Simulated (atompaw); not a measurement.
# Es: one change to a PAW (atompaw) potential, before and after

einsteinium (Es), PAW, made with atompaw 4.2.0.5 (PBEsol, scalar-relativistic). Core [Xe] 4f14 5d10 5f10, reference 6s2 6p6 6d1 7s2 7p0. Waves: 6s (bound): rc 2.20 bohr; 7s (bound): rc 2.75 bohr; 6p (bound): rc 2.45 bohr; 7p (bound, empty): rc 2.75 bohr; 6d (bound): rc 2.35 bohr; 6d channel at 4.35 Ry: rc 2.35 bohr. Local part: ultrasoft scheme with l = 3 at 1 Ry, radius 2.40 bohr. Core correction: smooth core density matched at 1.60 bohr. Augmentation charge: gaussian compensation charge, radius 2.15 bohr; PAW radius 2.75 bohr; waves and projectors: custom polynom vanderbiltortho.

All-electron outer shells of the reference configuration (PBEsol, scalar-relativistic, ld1.x):

| shell | level (eV) | outermost node (bohr) | outermost maximum (bohr) |
| --- | --- | --- | --- |
| 5d | -136.87 | 0.38 | 0.69 |
| 6s | -62.27 | 0.67 | 1.15 |
| 6p | -27.69 | 0.77 | 1.41 |
| 5f | -9.04 | 0.38 | 0.84 |
| 7s | -4.81 | 1.51 | 3.10 |
| 6d | -1.73 | 0.92 | 2.18 |
| 7p | -1.07 | 1.97 | 4.62 |

Change: wave 6p (bound): rc 2.45 bohr becomes 6p (bound): rc 1.90 bohr.

Cutoffs: the cutoffs (Ry, on a coarse ladder) from which the occupation-weighted sum of valence levels, in a spherical-Bessel basis at the reference potential, stays within 10 and 1 mRy of its value at 400 Ry; they do not see the model core or the augmentation charge, which bear on the density cutoff.

What does the change do?

The potential gets harder (18 Ry and 25 Ry → 18 Ry and 30 Ry); neither file shows a bound ghost.

```tsv
quantity	base	changed
cutoff, loose	18 Ry	18 Ry
cutoff, tight	25 Ry	30 Ry
loose cutoff by channel (10 mRy a level)	s 10 Ry, p 12 Ry, d 10 Ry	s 10 Ry, p 15 Ry, d 10 Ry
bound ghosts	none	none
s: phases at 2.76 bohr within 0.05 rad from the reference energy up to (Ry; the scan ends near 5)	4.0	4.0
p: phases at 2.76 bohr within 0.05 rad from the reference energy up to (Ry; the scan ends near 5)	to the end of the scan	to the end of the scan
d: phases at 2.76 bohr within 0.05 rad from the reference energy up to (Ry; the scan ends near 5)	to the end of the scan	to the end of the scan
lowest overlap eigenvalue by channel	s 0.15, p 0.71, d 0.97	s 0.15, p 0.64, d 0.97
```

 The cutoffs see the waves, projectors and local potential, not the compensation charge or the core.

Two timed runs behind this took 23 s of wall time each, on one thread (processor not recorded).
